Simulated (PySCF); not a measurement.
Species: C4H4BBrO.
Bonds: B1–C2, C2–C3 (aromatic), C3–C4 (aromatic), C4–O5 (aromatic), O5–C6 (aromatic), C6–Br7, C2–C6 (aromatic). Hydrogens: H8, H9 on B1; H10 on C3; H11 on C4.

Computed by this run: PySCF, PBE0-D3(BJ)/def2-SVP geometry optimisation, gas phase; density fitting, grid level 1; the optimiser is geomeTRIC in internal coordinates, started from a GFN2-xTB structure with every atom displaced at random (about 0.01 Å).

Step 0: E = -76951.7384 eV
```
atom  x, y, z in Å  |  force x, y, z in eV/Å
B1     -1.7872   -0.6549    0.3368   -0.118   1.949  -0.090
C2     -0.3985   -0.1239    0.0676    0.268   0.468  -0.084
C3      0.8012   -0.8690   -0.1029    2.217   1.200  -0.343
C4      1.8544    0.0249   -0.3196   -4.355  -1.191   0.731
O5      1.3390    1.2800   -0.2995   -0.136   0.340   0.043
C6      0.0275    1.1918   -0.0695    0.167  -0.006  -0.059
Br7    -0.9006    2.7865    0.0086    0.033  -0.017  -0.006
H8     -1.9803   -1.7746    0.4138   -0.315  -1.886   0.144
H9     -2.6863    0.1384    0.4602   -0.128  -0.033   0.035
H10     0.9059   -1.9325   -0.0514   -0.012  -0.744   0.017
H11     2.8678   -0.0925   -0.4671    2.379  -0.080  -0.388
```

Step 1: E = -76951.8553 eV
```
atom  x, y, z in Å  |  force x, y, z in eV/Å
B1     -1.7972   -0.6194    0.3496   -0.011  -0.187  -0.263
C2     -0.3686   -0.1114    0.1805    0.074  -0.103   0.308
C3      0.8565   -0.8684    0.0067   -0.442  -0.136  -0.768
C4      1.8026    0.0040   -0.4128    0.932  -0.042   0.814
O5      1.3127    1.2758   -0.3936   -0.110   0.046   0.048
C6      0.0354    1.1945   -0.0279   -0.015   0.057  -0.272
Br7    -0.8907    2.7886    0.0579   -0.018   0.019  -0.024
H8     -2.0200   -1.8113    0.2567    0.043   0.143   0.195
H9     -2.7198    0.1512    0.4342   -0.020   0.053   0.110
H10     0.9387   -1.9552    0.0643    0.070   0.132   0.096
H11     2.8931   -0.0744   -0.5384   -0.502   0.020  -0.244
```

Step 2: E = -76951.9100 eV
```
atom  x, y, z in Å  |  force x, y, z in eV/Å
B1     -1.8017   -0.6232    0.3476   -0.027  -0.042   0.176
C2     -0.3764   -0.1215    0.1387    0.010   0.013  -0.788
C3      0.8394   -0.8710   -0.1008    0.021  -0.187   0.333
C4      1.8399    0.0148   -0.3219   -0.091  -0.027  -0.047
O5      1.3300    1.2809   -0.3326   -0.057   0.123   0.126
C6      0.0258    1.1858   -0.0800    0.163   0.061   0.328
Br7    -0.9115    2.7762   -0.0295    0.008   0.001  -0.013
H8     -2.0405   -1.8098    0.3634    0.051   0.034  -0.015
H9     -2.7034    0.1616    0.5176    0.000   0.019  -0.046
H10     0.9208   -1.9560   -0.0912    0.053  -0.008   0.128
H11     2.9204   -0.0636   -0.4342   -0.131   0.011  -0.180
```

Step 3: E = -76951.9429 eV
```
atom  x, y, z in Å  |  force x, y, z in eV/Å
B1     -1.8022   -0.6233    0.3226    0.004   0.029   0.238
C2     -0.3779   -0.1192    0.1152   -0.101   0.006  -0.281
C3      0.8395   -0.8796   -0.0743   -0.027   0.229  -0.018
C4      1.8273    0.0128   -0.3260    0.099  -0.041   0.101
O5      1.3338    1.2862   -0.3114   -0.061  -0.113  -0.041
C6      0.0311    1.1933   -0.0633    0.005  -0.050   0.153
Br7    -0.9019    2.7858    0.0025    0.001  -0.017  -0.005
H8     -2.0202   -1.8107    0.3686   -0.003  -0.018  -0.036
H9     -2.7107    0.1579    0.4777    0.003  -0.003  -0.076
H10     0.9301   -1.9625   -0.0295    0.016  -0.007   0.015
H11     2.8940   -0.0667   -0.5049    0.066  -0.016  -0.051
```

Question: Estimate the geometry and energy of step 4. (The exact step hangs on the optimiser's Hessian estimate; all steps are aligned on step 3, rigid shifts and turns removed.)

Answer: E = -76951.9436 eV, largest force 0.405 eV/Å
```
atom  x, y, z in Å  |  force x, y, z in eV/Å
B1     -1.8098   -0.6220    0.3294    0.036  -0.040   0.012
C2     -0.3862   -0.1251    0.0991    0.115   0.087   0.038
C3      0.8435   -0.8677   -0.0702    0.014  -0.356  -0.070
C4      1.8412    0.0111   -0.3266   -0.375   0.102   0.114
O5      1.3302    1.2780   -0.3127    0.069   0.209   0.003
C6      0.0291    1.1859   -0.0539    0.105   0.043  -0.102
Br7    -0.9003    2.7790    0.0278    0.002   0.014  -0.009
H8     -2.0277   -1.8091    0.3798   -0.016  -0.017   0.026
H9     -2.7210    0.1625    0.4442    0.019   0.000  -0.002
H10     0.9407   -1.9491   -0.0070   -0.009  -0.041  -0.027
H11     2.9032   -0.0695   -0.5327    0.041   0.000   0.017
```

The energy changes by -0.0007 eV. The first-order estimate −F·Δx gives -0.0185 eV and the mean of the old and new forces, exact on a quadratic surface, -0.0007 eV. The step makes an angle of 60° with the force vector and moves no atom by more than 0.035 Å.

The cost below is that of the whole optimisation. Hardware: an Arm Neoverse V1 with one thread (shared host). Cost: 79 s wall, 0.52 GiB resident at most.
